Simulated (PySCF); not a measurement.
A species of formula C4H7F3N2Si has this rotational fingerprint, computed with PBE0/pcSseg-1 in PySCF (dipole) on a GFN2-xTB geometry, gas phase:

```
Rotational constants : A = 2693, B = 620.1, C = 581.5 MHz
Dipole components    : |μa| = 0.85 D, |μb| = 0.24 D, |μc| = 0.37 D
Inertial defect      : -133.58 u·Å²
κ                    : -0.96
```

**Question.** Which structure is it? (One computed conformer of each.)
A. `C1CN([SiH3])N=C1C(F)(F)F`
B. `[F:1][C:2]([F:3])([F:4])[CH2:5][NH:6][Si@H:7]1[CH2:8][CH:9]=[N:10]1` with C2–C5–N6–Si7 -78°, C5–N6–Si7–C8 96°
C. `[CH:1]#[C:2][CH2:3][NH:4][Si@H:5]([NH2:6])[C:7]([F:8])([F:9])[F:10]` with C2–C3–N4–Si5 14°, C3–N4–Si5–N6 -72°, N4–Si5–N6–H 61° and -154°

**Answer.** B. It is FC(F)(F)CN[Si@H]1CC=N1, a near-prolate asymmetric top, point group C1. The candidates at the same level (rigid rotor, commonest isotopes):

```
                  SMILES  A (MHz)  B (MHz)  C (MHz)  μa (D)  μb (D)  μc (D)  Δ (u·Å²)  point group                        rotor
FC(F)(F)C1=NN([SiH3])CC1     2475    613.9    544.8    3.41    2.51    0.01    -99.69      near Cs  near-prolate asymmetric top
  C#CCN[Si@H](N)C(F)(F)F     2308    647.0    577.6    3.60    0.26    0.14   -125.07           C1  near-prolate asymmetric top
  FC(F)(F)CN[Si@H]1CC=N1     2693    620.1    581.5    0.85    0.24    0.37   -133.58           C1  near-prolate asymmetric top
```

`FC(F)(F)C1=NN([SiH3])CC1` has A 8 % too low; `C#CCN[Si@H](N)C(F)(F)F` has A 14 % too low. No structure here is proved a minimum.

Timing: 3 timed runs behind this (PBE0/pcSseg-1 NMR shielding; inputs of 17 atoms) took 47 to 73 s of wall time each, on one thread of Arm Neoverse N1 or Arm Neoverse V1 (where recorded). Some hosts were shared with other jobs.
